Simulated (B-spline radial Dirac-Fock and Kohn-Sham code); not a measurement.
## Diagram lines of Th⁷²⁺

System: Th⁷²⁺, [Ne] 3s2 3p6.

The run's input, task.json:

```json
{"items": [{
  "Z": 90,
  "q": 72,
  "cfg": [[1, 0, 2], [2, 0, 2], [2, 1, 6], [3, 0, 2], [3, 1, 6]],
  "A": 232,
  "rrms": 5.7848,
  "do": ["binding"]
}]}
```

Run with: `python xray_run.py task.json out`

Model: Dirac-Fock (average of configuration) total-energy differences with a finite nucleus, the Breit interaction including its frequency dependence, and self-energy and vacuum-polarisation corrections. Program: an atomic code on a B-spline grid. A line energy is the difference of two single-hole energies; the list is a selection of electric-dipole transitions between resolved j subshells. Electron correlation is not included.

```
 line  energy (eV)  wavelength (Å)
 K-M3     106646.4         0.11626
 K-M2     105733.3         0.11726
 K-L3      93546.6         0.13254
 K-L2      90094.5         0.13762
L1-M3      17278.2         0.71758
L1-M2      16365.0         0.75762
L2-M1      15343.1         0.80808
L3-M1      11891.1          1.0427
```

Values without a named source are computed, but for edge energies of neutral atoms, which are taken from tables.
